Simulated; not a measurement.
Results of a calculation; reference values are marked as such.
Species: Bh V. Configuration: [Rn] 5f14 6d3. Code: a radial shooting solver on a logarithmic mesh with Libxc functionals. Model: scalar-relativistic Kohn-Sham, PBE, spin-unpolarised, spherical densities, point nucleus. Some entries of the table are withheld. Estimate them.

| orbital | occ. | eigenvalue (Ry) | <r^2> (bohr^2) | <r> (bohr) |
|---|---|---|---|---|
| 1s | 2 | -12556.32 | 0.0001632 | 0.01062 |
| 2s | 2 | -2502.470 | 0.002391 | 0.04463 |
| 2p | 6 | -1929.197 | 0.002397 | 0.04412 |
| 3s | 2 | -663.5587 | 0.01549 | 0.1161 |
| 3p | 6 | -509.7728 | 0.01808 | 0.1247 |
| 3d | 10 | -409.3327 | 0.01533 | 0.1146 |
| 4s | 2 | -186.3750 | 0.06955 | 0.2482 |
| 4p | 6 | -136.6272 | 0.08631 | 0.2757 |
| 4d | 10 | -98.35554 | 0.09308 | 0.2847 |
| 4f | 14 | -61.46329 | 0.08548 | 0.2720 |
| 5s | 2 | -48.04804 | 0.2742 | 0.4952 |
| 5p | 6 | -31.78441 | (1) | (2) |
| 5d | 10 | -18.19664 | 0.4774 | 0.6490 |
| 6s | 2 | -10.30124 | 1.218 | 1.045 |
| 6p | 6 | -6.23817 | 1.913 | 1.308 |
| 5f | 14 | -5.74030 | 0.8034 | 0.8263 |
| 6d | 3 | -3.10260 | 3.739 | 1.818 |

Answer. 
(1) 5p <r^2> (bohr^2): 0.3641
(2) 5p <r> (bohr): 0.5697

Cost: the run behind this took 0.2 s on one thread (processor not recorded).
